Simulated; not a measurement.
Species: U LXVII. Configuration: [Ne] 3s1 3p6 3d8 4p1 (not the ground configuration).

All-electron calculation, Dirac Kohn-Sham, exchange-only LDA, spin-unpolarised, spherical densities, point nucleus; open shells fill j = l - 1/2 first. Program: a radial shooting solver on a logarithmic mesh with Libxc functionals.

Energy parts (hartree):
| part | energy |
|---|---|
| total | -23687.4795 |
| kinetic | 29778.9703 |
| electron-nucleus | -56417.8914 |
| Hartree | 3233.3929 |
| exchange | -281.9514 |

Orbitals (lengths in bohr, moments of r in powers of bohr; <r^-3> diverges for s and p1/2; r(90%) holds 90 % of the orbital's charge):
orbital  occ.  eigenvalue (hartree)  <r^-3>      <r^2>  r(90%)
1s1/2       2             -4425.409       -  0.0002615  0.0253
2s1/2       2             -961.1390       -   0.003825  0.0890
2p1/2       2             -934.0291       -   0.002633  0.0771
2p3/2       4             -792.1922   35660   0.003777  0.0905
3s1/2       1             -354.0535       -    0.02345   0.210
3p1/2       2             -342.5746       -    0.02091   0.202
3p3/2       4             -307.3908    9618    0.02614   0.224
3d3/2       4             -290.5404    1727    0.01925   0.198
3d5/2       4             -283.1669    1332    0.02061   0.204
4p1/2       1             -174.5530       -    0.08374   0.389
4p3/2       0             -161.6478    3672    0.09804   0.419

The highest occupied level is 4p1/2 at -4749.8 eV. The density falls to 0.001 e/bohr^3 at r = 0.66 bohr. Summed over all electrons, <r^2> = 0.4416 bohr^2, which gives a Langevin (diamagnetic) susceptibility term of -0.35 x 10^-6 cm^3/mol.

Run time: the run behind this took 0.11 s of wall time on one thread (processor not recorded).
